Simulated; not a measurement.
Reactions of CH$_{5}$BO$_{2}$Si (`[SiH3]B1OCO1`).

Calculated with an electronic-structure code (gas phase, PBE0-D4/def2-TZVP geometries, no zero-point term in ΔE). CBS: MP2 limit from def2 TZ/QZ plus the TZ coupled-cluster correction, frozen cores. Functionals use def2-TZVPP. def2 core potentials past Kr. For Cd outer-core shells are correlated without core-valence functions, which leaves a few kJ/mol of doubt a bond. Each species was taken in one conformer, which may not be the lowest.

```
                                                                    reaction  PBE-D4 (kJ/mol)  PBE0-D4 (kJ/mol)  CCSD/CBS(def2) (kJ/mol)  ωB97X-V (kJ/mol)
`[SiH3]B1OCO1` + `[NH2][Al]([OH])[F]` → `[NH2][Al]([F])[O][SiH3]` + `B1OCO1`             -106              -116                     -134              -127
                   `[SiH3]B1OCO1` + `F[SiH2]P` → `F[SiH2]P[SiH3]` + `B1OCO1`              -43               -45                      -45               -42
                             `[SiH3]B1OCO1` + `OCF` → `FCO[SiH3]` + `B1OCO1`              -76               -83                     -101               -96
                 `[SiH3]B1OCO1` + `OC(F)(F)F` → `FC(F)(F)O[SiH3]` + `B1OCO1`              -79               -86                     -105               -99
            `[SiH3]B1OCO1` + `[OH][Cd][Cl]` → `[SiH3][O][Cd][Cl]` + `B1OCO1`              -97              -109                     -126              -121
```

(1) Give the CCSD(T)/CBS values in the same order. (An estimate is asked.)

Largest T1 diagnostic: 0.015, for `[SiH3]B1OCO1`.

Results:

(1) The program gave: -130, -46, -98, -102, -123 kJ/mol.

Wall times of runs on species here (4 to 10 atoms): PBE-D4/def2-TZVPP single point (12 runs), 0.85 to 4.5 s each; wB97X-V/def2-TZVPP single point (12 runs), 2.6 to 15 s each; PBE0-D4/def2-TZVP relaxation (12 runs), 6.5 s to 2.1 min each; PBE0-D4/def2-TZVP vibrational analysis (11 runs), 21 s to 3.6 min each. They ran on 2 to 4 threads of Arm Neoverse V1 or Arm Neoverse V2 (where recorded). Some hosts were shared, so the times are rough. The program was a development build.
